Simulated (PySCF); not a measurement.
Species: C9H8O2Si.
SMILES: `c1cc2c(C=C[SiH2]2)c(OC=O)c1`

Theory: TDDFT B3LYP/def2-SVPD, vertical, gas phase, core orbitals frozen in the response in PySCF 2.14.0, density-fitted response routines. The structure is a single PBE0-D3(BJ)/def2-SVP conformer in the gas phase; no vibrational or solvent corrections.

Orbital energies (eV): HOMO-3 -8.64, HOMO-2 -8.28, HOMO-1 -7.18, HOMO -6.57, LUMO -1.84, LUMO+1 -1.22, LUMO+2 -0.22.

Lowest singlets, with some entries withheld (?).

| state | λ (nm) | f | main configurations (H = HOMO, L = LUMO) |
| --- | --- | --- | --- |
| S1 | 296.3 | ? | H→L (80%), H→L+1 (12%) |
| S2 | 275.3 | ? | H-1→L (57%), H→L+1 (29%), H→L (13%) |
| S3 | 248.1 | ? | H→L+1 (56%), H-1→L (32%) |
| S4 | 227.7 | ? | H-1→L+1 (52%), H-2→L+1 (28%) |
| S5 | 224.1 | ? | H-2→L (48%), H-1→L+1 (23%), H-2→L+1 (12%) |
| S6 | 219.4 | ? | H-2→L+1 (32%), H-4→L (27%), H-2→L (16%) |
| S7 | 214.2 | ? | H→L+2 (77%) |
| S8 | 210.7 | ? | H-4→L (50%), H-2→L (23%) |
| S9 | 207.8 | ? | H→L+3 (89%) |
| S10 | 204.8 | ? | H-3→L (46%), H→L+5 (30%) |

Q: Fill in the withheld entries.

A: 
- S1: f = 0.095
- S2: f = 0.032
- S3: f = 0.254
- S4: f = 0.049
- S5: f = 0.030
- S6: f = 0.017
- S7: f = 0.096
- S8: f = 0.0075
- S9: f = 0.0035
- S10: f = 0.060

Q: Where do the lowest triplets lie (Tamm–Dancoff)?

A: T1 2.95 eV, H→L (90%); T2 3.94 eV, H-1→L (75%), H-1→L+1 (12%); T3 4.05 eV, H→L+1 (66%), H-1→L+1 (22%); T4 4.37 eV, H-1→L+1 (39%), H→L+1 (19%), H-1→L (18%). E(S1) − E(T1) = +1.24 eV.

Q: Which level carries the most intensity, and what share of the listed sum of f?

A: S3, with f = 0.254 of 0.643, 40%.

Q: What is the mean static polarisability from the same response equations?

A: 140.4 au (20.81 Å³), with principal values 82.5, 148.0 and 190.7 au.

The run took 2.4 min on one thread of an Arm Neoverse V2, no GPU, shared host with 96 logical CPUs at a one-minute load of 42, and the process peaked at 1.4 GiB of memory.
